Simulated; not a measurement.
Initial-state core-level shifts of neutral uranium when its valence configuration changes from [Rn] 5f3 6d1 7s2. Calculated with a radial shooting solver on a logarithmic mesh with Libxc functionals: Dirac Kohn-Sham, LDA (Slater exchange, Perdew-Wang correlation), spin-unpolarised, spherical densities, point nucleus; open shells fill j = l - 1/2 first. Shifts are changes of the shell-averaged eigenvalues in eV (positive: less bound).

valence                   4s       5p       5d      6p
5f3 7s2 7p1           -2.166   -2.173   -2.188  -2.092
5f2.5 6d0.5 7s2 7p1   -4.546   -4.447   -4.334  -3.147
5f2 6d1 7s2 7p1       -7.065   -6.834   -6.575  -4.208
5f5 6d1               +5.309   +5.190   +4.963  +2.578
5f4 6d1 7s1           +4.386   +4.287   +4.126  +2.486
5f1 6d1 7s2 7p2      -15.056  -14.443  -13.835  -8.585
5f1 6d2 7s2 7p1      -12.449  -11.870  -11.272  -6.330
5f4 7s2               +3.864   +3.743   +3.557  +1.852
5f2 6d1 7s1 7p2       -8.018   -7.781   -7.520  -5.111

Run times: 10 timed runs behind this needed 0.28 to 2.1 s of wall time each (median 0.3 s), on one thread (processor not recorded).
